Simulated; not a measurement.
Calculated with an electronic-structure code (gas phase, PBE0-D4/def2-TZVP geometries, no zero-point term in ΔE). CCSD(T)/CBS is the MP2 limit (def2-TZVPP, def2-QZVPP) plus CCSD(T) − MP2 in def2-TZVPP, frozen cores. Functionals use def2-TZVPP. B3LYP here is the variant with VWN-RPA as its local correlation; programs differ in this. Each species was taken in one conformer, which may not be the lowest. Close contacts that the SMILES don't draw, and that count in the energies: S···Al 2.52 Å in `[AlH2][SiH2]CS[SiH3]`.

Consider the redistribution: `[AlH2][SiH2]CS[SiH3]` + `C#C[SiH2]N` → `C#C[SiH2][AlH2]` + `N[SiH2]CS[SiH3]`.

```csv
species,B3LYP energy (Eh)
`[AlH2][SiH2]CS[SiH3]`,-1263.27326
`C#C[SiH2]N`,-423.52359
`C#C[SiH2][AlH2]`,-611.15064
`N[SiH2]CS[SiH3]`,-1075.63649
```

**Question.** Work out ΔE.

**Answer.** ΔE = (-611.15064) + (-1075.63649) − (-1263.27326) − (-423.52359) = 0.00972 Eh = +6.1 kcal/mol. CCSD(T)/CBS gives +9.3 kcal/mol.

Largest T1 diagnostic among the species: 0.013.

In def2-TZVPP, CCSD(T) changes the Hartree–Fock value by +5.6 kcal/mol (the triples alone add +1.1 kcal/mol) and MP2 changes it by +6.2 kcal/mol. The D4 term adds +2.1 kcal/mol with B3LYP and +1.1 kcal/mol with PBE0; it sums over pairs of atoms, weighted by their polarisabilities, and B3LYP, whose exchange is more repulsive, gets the larger term.

Wall-clock times of runs on species here (9 to 14 atoms): PBE0-D4/def2-TZVPP single point (4 runs), 1.6 to 7.5 s each on 2 to 4 threads, plus one NVIDIA H100 GPU for one of the runs; PBE0-D4/def2-TZVP vibrational analysis (2 runs), 2.8 to 4.1 min each on 2 threads. They ran on various AMD EPYC, Arm Neoverse and Intel Xeon processors. The hosts and some GPUs were shared, so the times are rough. The program was a development build.
